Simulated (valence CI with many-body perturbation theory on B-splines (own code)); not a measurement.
**E1 transitions of Ra LXXXII**

Level of theory: configuration interaction combined with many-body perturbation theory (CI+MBPT): five valence electrons over a frozen Dirac-Fock core [He], a basis of 11 s, 11 p, 10 d, 8 f, 5 g, 2 h functions for each j, with the one-electron correlation potential Σ1, the two-electron term Σ2, the three-electron term Σ3, Breit, model QED; selected CI, second order for the rest, scaled by the run's own slope (own B-spline code, finite nucleus).

No measured spectrum was set against this ion. As an estimate, large intervals hold to a few tenths of a per cent, small ones and those within an open d or f shell to about a per cent. Among the levels kept, up to 8500 cm⁻¹ of a level comes from second order outside the variational space, and about a tenth of that is noise between levels of different J, which matters for small intervals.

Lines 201 to 250 of 600 in falling wavelength, among levels below 1538.4 Ry, chosen from the strongest by gf and those to the six lowest levels. Wavelengths and rates use the calculated energies. Electric multipoles are in the length gauge, E1 and E2 with the static RPA response of the core. Weak lines are less certain than strong ones. Lines between different terms over intervals too small for the method are left out, as are lines whose strength nearly cancels. The highest levels of a list are the least certain.

Levels are named by their leading jj configuration (3d3/2^4 stands for four electrons in 3d with j = 3/2), which in mixed levels can hold well under half, so a name can repeat and another be missing. Letters in brackets count levels of one name in rising energy.

| λ vac (Å) | Upper | Lower | A (s⁻¹) | log gf | Branch % |
| --- | --- | --- | --- | --- | --- |
| 3.435 | (2s 2p1/2 2p3/2^2 3d3/2) J=5/2 [b] | (2s^2 2p1/2 2p3/2 3d3/2) J=3/2 [b] | 1.24e+13 | -0.88 | 0.3 |
| 3.435 | (2s 2p1/2 2p3/2^2 3d3/2) J=7/2 [b] | (2s^2 2p1/2 2p3/2 3d3/2) J=5/2 [b] | 1.23e+13 | -0.76 | 0.4 |
| 3.431 | (2s 2p1/2 2p3/2^2 3d3/2) J=9/2 | (2s^2 2p1/2 2p3/2 3d3/2) J=7/2 | 1.49e+13 | -0.58 | 34.8 |
| 3.431 | (2s 2p1/2 2p3/2^2 3p1/2) J=7/2 | (2s^2 2p1/2 2p3/2 3p1/2) J=5/2 | 1.71e+13 | -0.62 | 1.6 |
| 3.429 | (2s 2p1/2 2p3/2^2 3p3/2) J=9/2 | (2s^2 2p1/2 2p3/2 3p3/2) J=7/2 | 1.27e+13 | -0.65 | 50.5 |
| 3.415 | (2s 2p1/2^2 2p3/2^2) J=5/2 | (2s^2 2p1/2^2 2p3/2) J=3/2 | 1.74e+13 | -0.74 | 99.6 |
| 3.412 | (2s 2p1/2 2p3/2^2 3s) J=5/2 [b] | (2s^2 2p1/2 2p3/2 3s) J=3/2 [b] | 1.06e+13 | -0.96 | 1.6 |
| 3.410 | (2p1/2^2 2p3/2^2 3p3/2) J=5/2 | (2s 2p1/2^2 2p3/2 3p3/2) J=3/2 [b] | 3.03e+13 | -0.50 | 3.6 |
| 3.403 | (2s 2p1/2 2p3/2^2 3d5/2) J=7/2 [b] | (2s^2 2p1/2 2p3/2 3d5/2) J=5/2 [a] | 8.00e+12 | -0.95 | 0.3 |
| 3.400 | (2s 2p1/2 2p3/2^3) J=3/2 [a] | (2s^2 2p1/2 2p3/2^2) J=5/2 | 1.80e+12 | -1.90 | 3.2 |
| 3.390 | (2p1/2^2 2p3/2^2 3s) J=5/2 | (2s 2p1/2^2 2p3/2 3s) J=3/2 [b] | 4.44e+13 | -0.34 | 21.2 |
| 3.388 | (2p1/2^2 2p3/2^2 3p3/2) J=7/2 | (2s 2p1/2^2 2p3/2 3p3/2) J=5/2 [b] | 5.34e+13 | -0.13 | 6.8 |
| 3.388 | (2p1/2^2 2p3/2^2 3p3/2) J=5/2 | (2s 2p1/2^2 2p3/2 3p3/2) J=5/2 [b] | 1.06e+13 | -0.96 | 1.3 |
| 3.382 | (2p1/2^2 2p3/2^2 3p1/2) J=5/2 | (2s 2p1/2^2 2p3/2 3p1/2) J=3/2 [b] | 5.21e+13 | -0.27 | 2.9 |
| 3.382 | (2p1/2^2 2p3/2^2 3p1/2) J=3/2 | (2s 2p1/2^2 2p3/2 3p1/2) J=1/2 | 4.42e+13 | -0.52 | 2.4 |
| 3.380 | (2s 2p1/2 2p3/2^3) J=3/2 [a] | (2s^2 2p1/2 2p3/2^2) J=3/2 | 5.39e+13 | -0.43 | 95.4 |
| 3.379 | (2s 2p1/2 2p3/2^2 3p3/2) J=5/2 [b] | (2s^2 2p1/2 2p3/2 3p3/2) J=3/2 [a] | 2.10e+13 | -0.67 | 2.2 |
| 3.376 | (2p1/2^2 2p3/2^2 3s) J=3/2 | (2s 2p1/2^2 2p3/2 3s) J=3/2 [b] | 2.12e+13 | -0.84 | 3.1 |
| 3.365 | (2p1/2^2 2p3/2^2 3s) J=3/2 | (2s 2p1/2^2 2p3/2 3s) J=1/2 | 4.28e+13 | -0.54 | 6.2 |
| 3.360 | (2s 2p1/2 2p3/2^3) J=5/2 | (2s^2 2p1/2 2p3/2^2) J=5/2 | 5.24e+13 | -0.27 | 93.4 |
| 3.350 | (2s 2p1/2 2p3/2^2 3p3/2) J=7/2 [c] | (2s^2 2p1/2 2p3/2 3p3/2) J=5/2 [b] | 2.02e+13 | -0.57 | 2.9 |
| 3.346 | (2s 2p1/2 2p3/2^2 3p3/2) J=5/2 [c] | (2s^2 2p1/2 2p3/2 3p3/2) J=3/2 [b] | 2.23e+13 | -0.65 | 2.9 |
| 3.343 | (2s 2p1/2 2p3/2^2 3d5/2) J=7/2 [c] | (2s^2 2p1/2 2p3/2 3d5/2) J=5/2 [b] | 1.70e+13 | -0.64 | 9.5 |
| 3.343 | (2s 2p1/2 2p3/2^2 3d5/2) J=9/2 [c] | (2s^2 2p1/2 2p3/2 3d5/2) J=7/2 [b] | 2.18e+13 | -0.44 | 16.4 |
| 3.342 | (2s 2p1/2 2p3/2^3) J=1/2 | (2s^2 2p1/2 2p3/2^2) J=1/2 | 3.74e+13 | -0.90 | 27.2 |
| 3.340 | (2s 2p1/2 2p3/2^3) J=5/2 | (2s^2 2p1/2 2p3/2^2) J=3/2 | 3.51e+12 | -1.45 | 6.3 |
| 3.338 | (2s 2p1/2 2p3/2^3) J=3/2 [b] | (2s^2 2p1/2 2p3/2^2) J=1/2 | 3.53e+13 | -0.63 | 25.9 |
| 3.337 | (2s 2p1/2 2p3/2^2 3p3/2) J=3/2 [d] | (2s^2 2p1/2 2p3/2 3p3/2) J=3/2 [b] | 3.88e+13 | -0.59 | 9.2 |
| 3.337 | (2s 2p1/2 2p3/2^2 3d5/2) J=7/2 [d] | (2s^2 2p1/2 2p3/2 3d5/2) J=7/2 [b] | 1.36e+13 | -0.74 | 2.6 |
| 3.337 | (2s 2p1/2^2 2p3/2 3d5/2) J=7/2 [b] | (2s^2 2p1/2^2 3d5/2) J=5/2 | 6.34e+13 | -0.07 | 6.7 |
| 3.336 | (2s 2p1/2 2p3/2^2 3d5/2) J=3/2 [d] | (2s^2 2p1/2 2p3/2 3d5/2) J=1/2 | 2.42e+13 | -0.79 | 3.6 |
| 3.336 | (2s 2p1/2 2p3/2^2 3d5/2) J=5/2 [d] | (2s^2 2p1/2 2p3/2 3d5/2) J=5/2 [b] | 2.88e+13 | -0.54 | 2.0 |
| 3.335 | (2s 2p1/2^2 2p3/2 3p3/2) J=5/2 [b] | (2s^2 2p1/2^2 3p3/2) J=3/2 | 7.14e+13 | -0.15 | 13.6 |
| 3.335 | (2s 2p1/2 2p3/2^2 3d5/2) J=3/2 [c] | (2s^2 2p1/2 2p3/2 3d5/2) J=3/2 [b] | 2.05e+13 | -0.86 | 0.6 |
| 3.335 | (2p1/2^2 2p3/2^3) J=3/2 | (2s 2p1/2^2 2p3/2^2) J=3/2 | 1.11e+14 | -0.13 | 65.9 |
| 3.334 | (2p1/2 2p3/2^4) J=1/2 | (2s 2p1/2 2p3/2^3) J=3/2 [b] | 1.50e+14 | -0.30 | 66.4 |
| 3.333 | (2p1/2^2 2p3/2^3) J=3/2 | (2s 2p1/2^2 2p3/2^2) J=1/2 | 2.65e+13 | -0.75 | 15.8 |
| 3.333 | (2s 2p1/2 2p3/2^2 3d5/2) J=5/2 [e] | (2s^2 2p1/2 2p3/2 3d5/2) J=3/2 [b] | 2.61e+13 | -0.58 | 2.6 |
| 3.331 | (2s 2p1/2 2p3/2^2 3d3/2) J=3/2 [c] | (2s^2 2p1/2 2p3/2 3d3/2) J=5/2 [a] | 3.61e+13 | -0.62 | 5.7 |
| 3.331 | (2s 2p1/2 2p3/2^2 3d5/2) J=7/2 [e] | (2s^2 2p1/2 2p3/2 3d5/2) J=7/2 [b] | 3.31e+13 | -0.36 | 1.1 |
| 3.330 | (2p1/2 2p3/2^4) J=1/2 | (2s 2p1/2 2p3/2^3) J=1/2 | 7.29e+13 | -0.62 | 32.2 |
| 3.328 | (2s 2p1/2^2 2p3/2 3d3/2) J=3/2 [b] | (2s^2 2p1/2^2 3d3/2) J=3/2 | 7.37e+13 | -0.31 | 14.9 |
| 3.328 | (2s 2p1/2 2p3/2^2 3d5/2) J=7/2 [c] | (2s^2 2p1/2 2p3/2 3d5/2) J=5/2 [a] | 9.08e+12 | -0.92 | 5.1 |
| 3.328 | (2s 2p1/2 2p3/2^2 3s) J=1/2 [a] | (2s^2 2p1/2 2p3/2 3s) J=3/2 [a] | 4.75e+13 | -0.80 | 11.6 |
| 3.328 | (2s 2p1/2 2p3/2^2 3p3/2) J=5/2 [e] | (2s^2 2p1/2 2p3/2 3p3/2) J=5/2 [b] | 5.56e+13 | -0.26 | 28.2 |
| 3.326 | (2s 2p3/2^4) J=1/2 | (2s^2 2p3/2^3) J=3/2 | 1.15e+14 | -0.42 | 99.0 |
| 3.326 | (2s 2p1/2 2p3/2^2 3p3/2) J=3/2 [f] | (2s^2 2p1/2 2p3/2 3p3/2) J=1/2 [b] | 2.53e+13 | -0.78 | 6.1 |
| 3.325 | (2s 2p1/2^2 2p3/2 3d3/2) J=5/2 [b] | (2s^2 2p1/2^2 3d3/2) J=3/2 | 6.45e+13 | -0.19 | 25.0 |
| 3.325 | (2s 2p1/2^2 2p3/2 3p1/2) J=1/2 | (2s^2 2p1/2^2 3p1/2) J=1/2 | 7.62e+13 | -0.60 | 6.4 |
| 3.324 | (2s 2p1/2^2 2p3/2 3s) J=1/2 | (2s^2 2p1/2^2 3s) J=1/2 | 7.58e+13 | -0.60 | 10.2 |

Run time: the calculation behind this took 2.6 min (wall time) on one thread of Intel Xeon Platinum 8488C (Sapphire Rapids). The host was shared with other jobs.
